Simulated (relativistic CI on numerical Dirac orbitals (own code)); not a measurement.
# Og73+: q coefficients and field-shift factors

These numbers are calculated, not measured: Dirac-Coulomb-Breit CI, separate exchange-only KLI orbitals for each configuration, derivatives by finite differences, unscaled Slater integrals, QED left out (own radial code, finite nucleus).

Configurations in the expansion (outside the closed core [Ar] 3d10): 4s²4p⁶4d⁹, 4s²4p⁶4d⁸4f, 4s²4p⁵4d¹⁰, 4s²4p⁵4d⁹4f, 4s4p⁶4d¹⁰, 4s²4p⁶4d⁸5s, 4s²4p⁶4d⁷4f5s, 4s²4p⁶4d⁷5s². Levels of other configurations are missing.

With x = (α/α₀)² − 1 an excitation energy changes as ω = ω₀ + qx; K = 2q/ω₀ is the relative enhancement. Terms are leading LS components, so labels can repeat. The field-shift factor is F = δν/δ⟨r²⟩ for the transition from the lowest level.

Lowest level 4s²4p⁶4d⁹ ²D5/2.

| Level | ω₀ (cm⁻¹) | q (cm⁻¹) | F (GHz/fm²) |
| --- | --- | --- | --- |
| 4s²4p⁶4d⁹ ²D3/2 | 1586392 | 1.669e+06 | 759 |
| 4s²4p⁶4d⁸4f ²F°5/2 | 3264715 | 17690 | 992 |
| 4s²4p⁶4d⁸4f ⁴P°3/2 | 3292287 | 23620 | 996 |
| 4s²4p⁶4d⁸4f ⁴F°7/2 | 3304228 | 23180 | 1000 |
| 4s²4p⁶4d⁸4f ²I°13/2 | 3322431 | 3552 | 994 |
| 4s²4p⁶4d⁸4f ⁴G°9/2 | 3345003 | 12820 | 1000 |
| 4s²4p⁶4d⁸4f ²F°5/2 | 3358129 | 24500 | 1010 |
| 4s²4p⁶4d⁸4f ⁴H°11/2 | 3365727 | 10290 | 1000 |
| 4s²4p⁶4d⁸4f ²G°7/2 | 3404160 | 16160 | 1010 |
| 4s²4p⁶4d⁸4f ²D°3/2 | 3414344 | 20180 | 1010 |
| 4s²4p⁶4d⁸4f ²H°9/2 | 3440817 | 13220 | 1010 |
| 4s²4p⁶4d⁸4f ²P°1/2 | 3449398 | 15400 | 1010 |
| 4s²4p⁶4d⁸4f ²F°5/2 | 3561923 | 22240 | 1030 |

At this charge energies of transitions that change n are usually good to better than 1 %, and those within a shell (Δn = 0) to a few per cent.

(1) Which transition from the lowest level has the largest |K|?

## Answers

(1) 4s²4p⁶4d⁹ ²D3/2 at 1586392 cm⁻¹, K = 2.1.
